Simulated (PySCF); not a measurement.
Assignment exercise: C6H18InN

Bonds: In1-N2, In1-C15, In1-C19, In1-C23, N2-C3, N2-C4, N2-C5. C3 carries H6, H7, H8; C4 carries H9, H10, H11; C5 carries H12, H13, H14; C15 carries H16, H17, H18; C19 carries H20, H21, H22; C23 carries H24, H25, H26.

Rapidly exchanging positions averaged, no solvent model, one conformer, scalar relativity only through the core potential. Structure optimised with PBE0-D3(BJ)/def2-SVP; NMR shieldings at KT2/pcSseg-1 (def2-TZVP on In)/GIAO; PySCF.

Referencing at the same level of theory: ¹³C (σ = 183.22 ppm), ¹H (σ = 31.18 ppm) vs TMS.

(1) Assign these signals to the numbered atoms. ¹³C{¹H} NMR (computed): δ 48.2, -10.9.

(2) Assign these signals to the numbered atoms. ¹H NMR (400 MHz, computed): δ 2.23 (s, 9H), -0.35 (s, 9H).

Results:

(1) 
48.2 → C3/C4/C5, carbon bonded to N, 3 H
-10.9 → C15/C19/C23, carbon bonded to In, 3 H

(2) 
2.23 → H6/H7/H8/H9/H10/H11/H12/H13/H14, hydrogen on a carbon bonded to N
-0.35 → H16/H17/H18/H20/H21/H22/H24/H25/H26, hydrogen on a carbon bonded to In

In is described by an effective core potential, so it has no shielding of its own here; spin–orbit effects on the atoms bonded to it, which can be large, are absent, and the values of these neighbours are rough. Shifts are as computed, not scaled to solution data. Of 1211 compounds with measured shifts, 218 miss one by over three times the rms of a fit or turn the order of signals round; such compounds aren't used in these exercises. No couplings were computed; multiplicities are counted from neighbouring protons, with m where these are inequivalent, close in shift, in a saturated or five-membered ring or joined by F or P, and br s for small geminal =CH2 splittings.

Timing: the KT2/pcSseg-1 In:def2-TZVP NMR shielding run behind this (26 atoms in its input) took 2.3 min of wall time on one thread of Intel Xeon Platinum 8259CL, with a peak memory of 1.3 GiB. The host was shared, so the time is rough.
